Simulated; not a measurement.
Values are calculated unless marked as measured or tabulated.
Problem. Coulomb parameter of the 5f shell of the neptunium ion Np3+ in the model configuration [Rn] 5f2.5 6d1.5, as a second difference U = [E(n + 0.5) + E(n - 0.5) - 2 E(n)] / (0.5)^2 with all orbitals relaxed. "Bare": the charge of the atom changes with n. "Screened": the 6d shell takes up the change at fixed total charge, which measures U(5f,5f) + U(6d,6d) - 2 U(5f,6d). Code: a radial shooting solver on a logarithmic mesh with Libxc functionals. Model: scalar-relativistic Kohn-Sham, PBEsol, spin-unpolarised, spherical densities, point nucleus. Estimate both.

Solution. U(bare) = 14.283 eV, U(screened by 6d) = 2.462 eV, against the Slater integral F0(5f,5f) = 19.442 eV with frozen orbitals.

Time and hardware: 5 timed runs behind this took 0.29 to 0.32 s of wall time each (median 0.3 s), on one thread (processor not recorded).
